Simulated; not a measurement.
Kinetic energies: the exact non-interacting value of the Kohn-Sham orbitals and orbital-free approximations, as 100 (|E| - |E exact|)/|E exact|, negative where the magnitude is too small. Species: Ge4+ [Ar] 3d10; Bi3+ [Hg]; Ca+ [Ar] 4s1; Ne [Ne]. All-electron calculation, non-relativistic Kohn-Sham, LDA (Slater exchange, Perdew-Wang correlation), spin-polarised, spherical densities, point nucleus. Program: a radial shooting solver on a logarithmic mesh with Libxc functionals. Every spin shell is full or empty, so the densities are truly spherical. Functionals are evaluated on that one density, not self-consistently.

\begin{tabular}{lrrrr}
functional & Ge4+ & Bi3+ & Ca+ & Ne \\ \hline
exact (hartree) & 2068.06 & 20082.3 & 674.445 & 127.737 \\
Thomas-Fermi & -6.19 & -4.56 & -6.95 & -8.58 \\
von Weizsacker & -51.69 & -65.05 & -43.43 & -29.97 \\
TF + vW & +42.12 & +30.39 & +49.62 & +61.44 \\
TF + vW/9 & -0.82 & -0.67 & -0.67 & -0.80 \\
TF + vW/5 & +3.47 & +2.43 & +4.36 & +5.42 \\
APBEK & +0.02 & +0.05 & +0.18 & -0.08 \\
revAPBEK & +0.25 & +0.18 & +0.49 & +0.39 \\
Thakkar & -0.54 & -0.79 & -0.23 & -0.26 \\
Pearson & -1.23 & -0.82 & -1.42 & -2.56 \\
DePristo-Kress & -0.16 & -0.19 & 0.00 & -0.44 \\
Ernzerhof & -0.44 & -0.47 & -0.14 & +0.09 \\
\end{tabular}

Cost: 4 timed runs behind this took 0.15 to 0.41 s of wall time each, on one thread (processor not recorded).
